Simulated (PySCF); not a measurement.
## 33S shieldings along a series

GIAO PBE0/pcSseg-1 on GFN2-xTB geometries (PySCF, gas phase, non-relativistic):

| SMILES | IAO charge (e) of S | σ(S) (ppm) |
| --- | --- | --- |
| CN[Si@H]([SiH3])SC | -0.179 | 652.1 |
| CCN[Si@H]([SiH3])SC | -0.190 | 715.6 |
| CS[Si@@H]([SiH3])NC1CCC1 | -0.189 | 713.4 |
| C=CCN[Si@H]([SiH3])SC | -0.188 | 716.5 |
| CS[Si@@H]([SiH3])NC1CC1 | -0.187 | 715.6 |
| CS[Si@@H]([SiH3])NC(C)C | -0.181 | 654.9 |

**Question.** Fit σ(S) as a line in the IAO charge of S. How well does it hold?

**Answer.** σ = -565.5 − 6787.4 x, with x in e; correlation -0.97, rms deviation 7.5 ppm, largest 11.9 ppm at `CS[Si@@H]([SiH3])NC1CC1`. A charge says how many electrons sit at the atom, not how easily they circulate, so such a line holds only within like compounds.

**Question.** A further member, `CCCN[Si@H]([SiH3])SC`, has x = -0.186. What does the line predict, and what does the calculation give?

**Answer.** The line gives 697.0 ppm; the calculation 716.8 ppm, a difference of 19.8 ppm, outside the usual scatter of the fit.

Run times: 7 timed runs behind this (PBE0/pcSseg-1 NMR shielding; inputs of 17 to 24 atoms) took 61 s to 2.4 min of wall time each (median 87 s), on one thread of Arm Neoverse N1. The hosts were shared with other jobs.
